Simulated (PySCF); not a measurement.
# Vibration and rotation of AtS⁺

UHF-CCSD(T) constants of AtS⁺, ³Σ⁻ (triplet), unpaired electrons π ↑↑ (basis At def2-SVP with ECP60, S def2-SVP; scalar-relativistic core potentials; PySCF 2.14; masses 209.9871 and 31.9721 u):

```
ωe   : 380.7 cm⁻¹
ωexe : 1.29 cm⁻¹
Be   : 0.1059 cm⁻¹
αe   : 0.000473 cm⁻¹
```

(1) What force constant and bond length do these constants imply?

(2) Estimate the centrifugal constant D from the Kratzer relation and find the Dunham coefficient a1.

Correlated steps freeze 9 core orbitals. These are scalar-relativistic numbers at best; spin–orbit coupling would shift them, the dissociation energy most. The CCSD T1 diagnostic is raised, a sign that a single reference may not be enough here. The state was picked by a PBE0 search and need not be the measured ground state.

## Answers

(1) Reduced mass μred = 27.747 u; k = 5.8918×10⁻⁷·μred·ωe² (u, cm⁻¹, mdyn/Å) = 2.37 mdyn/Å; Re = √(16.8576/(μred·Be)) (u, cm⁻¹, Å) = 2.395 Å.

(2) D = 4Be³/ωe² = 3.28e-08 cm⁻¹; a1 = −1 − αeωe/(6Be²) = -3.68.
